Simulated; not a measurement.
`BBBr` + `COC(F)F` → `BCOC(F)F` + `BBr`  (formal exchange of groups at a B–B bond)

Program: an electronic-structure code. Geometries: PBE0-D4/def2-TZVP. ΔE: electronic, gas phase. CBS: MP2 limit from def2 TZ/QZ plus the TZ coupled-cluster correction, frozen cores. DFT in def2-TZVPP. For Br outer-core shells are correlated without core-valence functions, which leaves a few kJ/mol of doubt a bond. Scalar relativity is left out up to krypton. One conformer a species, not always the lowest.

| species | BLYP-D4 energy (Eh) |
| --- | --- |
| `BBBr` | -2625.65527 |
| `COC(F)F` | -353.62264 |
| `BCOC(F)F` | -379.04232 |
| `BBr` | -2600.23545 |

Problem. Work out ΔE.

Solution. ΔE = (-379.04232) + (-2600.23545) − (-2625.65527) − (-353.62264) = 0.00014 Eh = +0.4 kJ/mol. CCSD(T)/CBS gives -2.8 kJ/mol.

Problem. What do rigid-rotor, harmonic-oscillator terms from PBE0-D4/def2-TZVP frequencies (298.15 K, 1 bar) make of the CCSD(T)/CBS value? (Estimate.)

Solution. The program gave: ΔZPE = -5.5 kJ/mol, ΔH = -8.5 kJ/mol, ΔS = -16 J/(mol·K), ΔG = -3.7 kJ/mol.

Largest T1 diagnostic among the species: 0.012.

From BLYP to BHLYP (50 % exact exchange), in def2-TZVPP and without D4, ΔE moves by −4.2 kJ/mol. Leaving LDA and LC-ωPBE aside and taking each functional with its dispersion term where it has one, the values, not all of them listed here, spread over 12.1 kJ/mol, from ωB97M-V to B97M-V. LDA lies −5.4 kJ/mol from PBE without D4.

Wall times of runs on species here (4 to 11 atoms): BLYP-D4/def2-TZVPP single point (4 runs), 1.2 to 1.9 s each on 2 to 4 threads; PBE0-D4/def2-TZVP vibrational analysis (4 runs), 18 s to 2.1 min each on 2 to 4 threads, plus one NVIDIA H100 GPU for one of the runs. They ran on various AMD EPYC and Arm Neoverse processors (where recorded). Some hosts and some GPUs were shared, and the program was a development build.
